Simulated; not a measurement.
All-electron atom: Bk I in [Rn] 5f9 7s1 7p1 (not the ground configuration). All-electron calculation, Dirac Kohn-Sham, LDA (Slater exchange, Perdew-Wang correlation), spin-unpolarised, spherical densities, finite nucleus; open shells fill j = l - 1/2 first; Fermi nuclear charge, rms radius 5.82 fm (estimated from 0.836 A^(1/3) + 0.57 fm). Program: a radial shooting solver on a logarithmic mesh with Libxc functionals.

Normalised radial functions P(r) = r R(r) (large component), r in bohr:

```
   r/bohr * 7p1/2 (the largest magnitude, 0.474, reaches the edge; | marks zero)
 0.003279                             |*
 0.004588                             |*
 0.006421                             |*
 0.008985                             | *
  0.01257                             | *
  0.01759                             | *
  0.02462                             | *
  0.03445                             | *
  0.04821                             *
  0.06746                           * |
   0.0944                          *  |
   0.1332                            *|
   0.1863                             |   *
   0.2607                             |   *
   0.3649                          *  |
   0.5106                      *      |
   0.7145                             *
   0.9998                             |         *
    1.399                             |        *
    1.958                          *  |
     2.74          *                  |
    3.834  *                          |
    5.364    *                        |
    7.507             *               |
     10.5                       *     |
     14.7                            *|
    20.57                             *
```

7p1/2: eigenvalue -2.013 eV, 5 radial nodes at r = 0.0477, 0.142, 0.327, 0.718, 1.82 bohr, <r> = 5.19 bohr, 90 % of the charge inside 7.83 bohr.

Timing: the run behind this took 0.24 s (wall time) on one thread (processor not recorded).
